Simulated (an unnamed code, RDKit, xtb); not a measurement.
Molecule: chlorosilyl(dimethyl)silane, C2H9ClSi2, charge 0, multiplicity 1. SMILES: C[SiH](C)[SiH2]Cl

Atoms: C1, Si2, C3, Si4, Cl5, H6, H7, H8, H9, H10, H11, H12, H13, H14. Bonds: C1-Si2, C1-H6, C1-H7, C1-H8, Si2-C3, Si2-Si4, Si2-H9, C3-H10, C3-H11, C3-H12, Si4-Cl5, Si4-H13, Si4-H14.

Optimised bond lengths (Å) and angles (degrees) at several levels: UFF with RDKit; GFN1-xTB with xtb; GFN2-xTB with xtb; SVWN5/def2-TZVP with the unnamed code; PBE/def2-TZVP with the unnamed code; PBE0/def2-TZVP with the unnamed code; wB97X-V/def2-TZVP with the unnamed code.

```
coordinate    UFF  GFN1-xTB  GFN2-xTB  SVWN5/def2-TZVP  PBE/def2-TZVP  PBE0/def2-TZVP  wB97X-V/def2-TZVP
----------  -----  --------  --------  ---------------  -------------  --------------  -----------------
C1-Si2      1.866     1.917     1.905            1.861          1.887           1.875              1.877
C1-H6       1.109     1.097     1.087            1.102          1.100           1.093              1.094
C1-H7       1.109     1.096     1.086            1.101          1.099           1.092              1.094
Si2-C3      1.866     1.917     1.906            1.861          1.887           1.875              1.877
Si2-Si4     2.232     2.349     2.324            2.321          2.356           2.346              2.343
Si2-H9      1.470     1.467     1.477            1.502          1.504           1.494              1.492
Si4-Cl5     2.093     2.017     2.034            2.072          2.093           2.077              2.078
Si4-H13     1.470     1.463     1.465            1.498          1.498           1.487              1.484
Si2-C1-H6   109.4     112.6     111.7            110.9          110.4           110.5              110.7
Si2-C1-H7   109.4     113.0     111.2            111.6          111.2           111.3              111.4
Si2-C1-H8   109.4     113.1     111.1            109.9          110.8           110.7              110.5
H6-C1-H7    109.5     105.9     107.5            108.1          108.0           108.0              108.0
H6-C1-H8    109.5     105.9     107.5            108.2          108.2           108.1              108.1
```
